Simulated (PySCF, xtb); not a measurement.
C4H4ClF, SMILES C=C/C=C(\F)Cl. Other conformers were not sampled.

Harmonic wavenumbers (cm⁻¹) from GFN2-xTB run with xtb at its own minimum, in rising order: 118, 148, 195, 321, 389, 433, 470, 655, 785, 844, 892, 949, 1006, 1015, 1179, 1226, 1297, 1403, 1657, 1661, 3079, 3106, 3109, 3143.

**Question.** What does r2SCAN-D4/def2-SVP in PySCF 2.14.0 give at its own minimum? (An estimate is asked for; the answer gives what the named calculation found.)

**Answer.** 137, 161, 200, 354, 413, 468, 536, 681, 840, 859, 903, 964, 1028, 1079, 1205, 1285, 1324, 1432, 1666, 1713, 3144, 3168, 3207, 3253. Paired by order, the mean absolute difference is 39 cm⁻¹ and the zero-point energies are 41.6 and 42.9 kcal/mol.
